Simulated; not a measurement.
def2 core potentials replace the inner electrons of Sn.

Species: C$_{5}$H$_{12}$O$_{3}$Sn, SMILES `C=[CH][Sn]([O]C)([O]C)[O]C` with one electron added (charge -1, multiplicity 2), formula C5H12O3Sn.

Task: How many basis functions does frozen-core CCSD(T)/def2-SVP // PBE0-D3(BJ)/def2-SVP use, how many core orbitals are frozen, and how many electrons are correlated?

Result: 198 basis functions and 12 frozen orbitals, which leaves 65 correlated electrons (filled d shells below the valence shell are correlated). Core time is roughly an hour.
